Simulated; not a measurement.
Species: Th66+. Configuration: [Ar] 3d6 (the NIST ground configuration). Calculated with a radial shooting solver on a logarithmic mesh with Libxc functionals: non-relativistic Kohn-Sham, PBE, spin-polarised, spherical densities, point nucleus; open shells are filled with parallel spins first (spin-orbit coupling, left out, can overturn this in heavy ions); relativity is left out, which matters for an element this heavy.

Normalised radial functions P(r) = r R(r), r in bohr:

r,3s up
0.00165,0.4074
0.002064,0.4901
0.002562,0.5800
0.003179,0.6778
0.003946,0.7794
0.004936,0.8810
0.006127,0.9631
0.007604,1.0125
0.009513,1.0044
0.01181,0.9107
0.01465,0.7038
0.01819,0.3627
0.02275,-0.1317
0.02824,-0.7001
0.03505,-1.2554
0.04349,-1.6316
0.05441,-1.6194
0.06753,-1.0630
0.08382,0.0136
0.104,1.3392
0.1301,2.4604
0.1615,2.8306
0.2005,2.3975
0.2508,1.4750
0.3113,0.6616
0.3863,0.2020
0.4794,0.0388

3s up: eigenvalue -8214.8 eV, 2 radial nodes at r = 0.0215, 0.0836 bohr, <r> = 0.168 bohr, 90 % of the charge inside 0.243 bohr.

The calculation behind this took 0.09 s of wall time on one thread (processor not recorded).
